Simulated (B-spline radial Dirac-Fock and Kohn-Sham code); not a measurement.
## 3p3/2 emission of Pa⁶⁺

System: protactinium as Pa⁶⁺, configuration 1s2 2s2 2p6 3s2 3p6 3d10 4s2 4p6 4d10 4f14 5s2 5p6 5d10 6s2 6p5.

The run's input, task.json:

```json
{"items": [{
  "Z": 91,
  "q": 6,
  "cfg": [[1, 0, 2], [2, 0, 2], [2, 1, 6], [3, 0, 2], [3, 1, 6], [3, 2, 10], [4, 0, 2], [4, 1, 6], [4, 2, 10], [4, 3, 14], [5, 0, 2], [5, 1, 6], [5, 2, 10], [6, 0, 2], [6, 1, 5]],
  "A": 231,
  "rrms": 5.6995,
  "do": ["binding", "quiet", "decay"],
  "holes": ["K", "L1", "L2", "L3", "M1", "M2", "M3", "M4", "M5", "N1", "N2", "N3", "N4", "N5", "N6", "N7"]
}]}
```

Launch: `python xray_run.py task.json out`

The computed values come from a radial B-spline solver: one-electron (LDA, Dirac) transition rates at Dirac-Fock energies.

```tsv
line	multipole	energy (eV)	rate (s⁻¹)	share (%)
M3-M4	E1	570.4	2.40e+11	0.120
M3-M5	E1	737.5	4.97e+12	2.49
M3-N1	E1	2789.3	3.01e+13	15.1
M3-N2	E2	2952.0	1.01e+11	0.0505
M3-N3	E2	3169.2	8.49e+10	0.0426
M3-N4	E1	3429.6	1.46e+13	7.33
Mγ (M3-N5)	E1	3469.7	1.10e+14	55.2
M3-N6	E2	3813.8	2.58e+11	0.129
M3-N7	E2	3823.7	1.53e+12	0.769
M3-O1	E1	3869.9	7.64e+12	3.83
M3-O4	E1	4084.5	3.19e+12	1.60
M3-O5	E1	4092.2	2.46e+13	12.3
M3-P1	E1	4144.2	1.81e+12	0.908
```

The listed lines hold 100.0 % of the radiative rate. The radiative width is 0.131 eV in the length form and 0.130 eV in the velocity form; the two differ because the transition energies are not eigenvalue differences of the potential that gave the orbitals.
